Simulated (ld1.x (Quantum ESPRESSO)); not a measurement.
## PBE ultrasoft dataset for magnesium, fully relativistic all-electron reference.

```
Element                 : magnesium (Mg)
Generator               : ld1.x (Quantum ESPRESSO) 7.5
Type                    : ultrasoft
Functional              : PBE
Relativity              : fully relativistic
Frozen core             : [Ne]
Valence charge          : 2
Reference configuration : 3s2 3p0
Partial waves           : 3s (bound): rcut 2.50, rcutus 3.00 bohr; 3s channel at 0.2 Ry: rcut 2.50, rcutus 3.00 bohr; 3p (bound, empty): rcut 2.65, rcutus 2.85 bohr; 3p channel at 2.15 Ry: rcut 2.65, rcutus 2.85 bohr
Local potential         : all-electron potential smoothed inside 2.45 bohr (lloc = -2)
Core correction         : none
Augmentation charge     : PSQ, inside the norm-conserving radii
```

Open shells are filled in proportion to 2j + 1 (rel_dist='average').

Problem. Estimate the cutoffs (Ry, on a coarse ladder) from which the occupation-weighted sum of valence levels, in a spherical-Bessel basis at the reference potential, stays within 10 and 1 mRy of its value at 400 Ry.

Solution. 6 Ry and 6 Ry.

Problem. What does a ghost test show?

Solution. No extra level below or beside the all-electron valence levels (s, p1/2, p3/2, d, f tested).

Problem. Is the overlap operator S = 1 + Σ q|β⟩⟨β| positive definite (Bessel basis up to 400 Ry)?

Solution. Yes: its lowest eigenvalue is 0.50 (s channel).

Its largest configuration-test error is +134 meV (3s0 3p1). 2 of 5 tests not solved or not reliable.

Timing: the run behind this took 1.6 s on one thread (processor not recorded).
